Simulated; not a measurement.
Correlation energies from several functionals, in hartree. Species: Co4+ [Ar] 3d5; Fr+ [Rn]; Sb [Kr] 4d10 5s2 5p3; P4+ [Ne] 3s1; As [Ar] 3d10 4s2 4p3. Calculated with a radial shooting solver on a logarithmic mesh with Libxc functionals: non-relativistic Kohn-Sham, exchange-only PBE, spin-polarised, spherical densities, point nucleus. Every spin shell is full or empty, so the densities are truly spherical. Functionals are evaluated on that one density, not self-consistently.

functional      Co4+      Fr+       Sb       P4+       As
PW92         -2.0640  -9.0584  -4.8310  -0.93616  -2.9249
PZ           -2.0516  -9.0691  -4.8279  -0.93330  -2.9193
PBE          -1.0422  -5.3586  -2.6994  -0.40668  -1.5556
PBEsol       -1.1994  -5.9913  -3.0555  -0.48240  -1.7823
LYP          -1.0679  -4.6941  -2.5524  -0.46519  -1.5555
P86          -1.1829  -6.0217  -3.0627  -0.46354  -1.7704
PW91         -1.1420  -5.7456  -2.9164  -0.45478  -1.6893
AM05         -1.8969  -8.5466  -4.5028  -0.84525  -2.6998
TPSS         -1.0467  -5.3563  -2.6998  -0.40818  -1.5583
revTPSS      -1.0630  -5.4008  -2.7334  -0.41733  -1.5834
SCAN         -1.0326  -5.3805  -2.6981  -0.40534  -1.5678
r2SCAN       -1.0404  -5.4012  -2.7147  -0.40918  -1.5790
B95          -1.2561  -6.6665  -3.2807  -0.49652  -1.8569
Tao-Mo      -0.98531  -5.2403  -2.6061  -0.36904  -1.4836

Cost: 5 timed runs behind this took 0.16 to 0.43 s of wall time each (median 0.26 s), on one thread (processor not recorded).
